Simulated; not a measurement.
A set of 12 reactions (hydrolysis), with CCSD(T)/CBS values in kJ/mol:

| reaction | ΔE |
| --- | --- |
| `[OH][Nb]([F])([F])([F])[F]` + H₂O → `[OH][Nb]([OH])([F])([F])[F]` + H–F | 29.0 |
| `CB1CN1` + H₂O → `OB1CN1` + CH₄ | -93.1 |
| `CN([SiH2]Cl)[SiH2]Cl` + H₂O → `CN([SiH2]O)[SiH2]Cl` + HCl | 10.2 |
| `CO[Si](N)(F)[SiH3]` + H₂O → `CO[Si](N)(O)[SiH3]` + H–F | 44.7 |
| `NC1N=C1[SiH3]` + H₂O → `OC1N=C1[SiH3]` + NH₃ | 11.1 |
| `C=C(C)[TeH]` + H₂O → `C=C(C)O` + H₂Te | 25.8 |
| `NC[SiH2]Cl` + H₂O → `NC[SiH2]O` + HCl | 9.3 |
| `C[SiH2][SiH2][AsH2]` + H₂O → `C[SiH2][SiH2]O` + `[AsH3]` | -36.7 |
| `C[SiH2][NH][AlH2]` + H₂O → `C[SiH2]O` + `[NH2][AlH2]` | -30.8 |
| `[CH3][Al]([F])[CH2]F` + H₂O → `[CH3][Al]([OH])[CH2]F` + H–F | 52.7 |
| `[CH3][Al]=[O]` + H₂O → `[O]=[Al][OH]` + CH₄ | -110.4 |
| `C#CCC(C)=O` + H₂O → `C#CCC(=O)O` + CH₄ | -37.8 |

Isolated molecules relaxed with PBE0-D4/def2-TZVP; ΔE leaves out vibrations. CBS: MP2 limit from def2 TZ/QZ plus the TZ coupled-cluster correction, frozen cores. Small cases extrapolate CCSD(T) itself. Functionals use def2-TZVPP. B3LYP here is the variant with VWN-RPA as its local correlation; programs differ in this. def2 core potentials past Kr. For As, Nb, Te outer-core shells are correlated without core-valence functions, which leaves a few kJ/mol of doubt a bond. Scalar relativity is left out up to krypton. Each species was taken in one conformer, which may not be the lowest.

Task: Give the mean, mean absolute and largest difference (level minus CCSD(T)/CBS, kJ/mol) for: PBE0-D4, ωB97X-V, r2SCAN, PBE0, B3LYP, HF/def2-TZVPP, MP2/def2-TZVPP, SCS-MP2/def2-TZVPP, CCSD/def2-TZVPP, HF/def2-QZVPP, MP2/def2-QZVPP, SCS-MP2/def2-QZVPP, HF/CBS(def2), MP2/CBS(def2). (Estimate.)

Result: Computed: 
```tsv
level	mean	mean absolute	largest
PBE0-D4	-1.1	5.3	-18.8
ωB97X-V	-4.9	6.9	-23.9
r2SCAN	-5.6	7.8	-23.9
PBE0	-2.7	5.9	-24.2
B3LYP	-7.4	10.6	-27.3
HF/def2-TZVPP	-11.0	14.6	-36.4
MP2/def2-TZVPP	-1.8	2.8	-5.6
SCS-MP2/def2-TZVPP	-4.1	4.2	-9.6
CCSD/def2-TZVPP	-4.5	4.7	-12.8
HF/def2-QZVPP	-10.4	14.7	-35.0
MP2/def2-QZVPP	0.5	2.4	10.0
SCS-MP2/def2-QZVPP	-1.9	2.7	-8.0
HF/CBS(def2)	-10.3	14.8	-34.8
MP2/CBS(def2)	1.9	3.4	13.2
```

The largest T1 diagnostic in the set is 0.024, for `[CH3][Al]=[O]` (customary mark 0.02).

CCSD(T)/CBS is a level of theory with its own doubt, and the functionals carry their triple-zeta basis error, so these figures describe this set and don't rank the functionals.

Wall times of runs on species here (2 to 15 atoms): PBE0-D4/def2-TZVPP single point (32 runs), 0.15 to 8 s each on 2 to 4 threads, plus one NVIDIA H100 GPU for 4 of the runs; CCSD(T)/def2-QZVPP single point (11 runs), 0.75 s to 2.5 min each on 2 to 4 threads, plus one NVIDIA H100 GPU for 2 of the runs; PBE0-D4/def2-TZVP relaxation (32 runs), 0.65 s to 2 min each on 2 to 4 threads, plus one NVIDIA H100 GPU for 4 of the runs; PBE0-D4/def2-TZVP vibrational analysis (22 runs), 0.8 s to 3.2 min each on 2 to 4 threads. They ran on various AMD EPYC, Arm Neoverse and Intel Xeon processors (where recorded). Some hosts and some GPUs were shared, so the times are rough. The program was a development build.
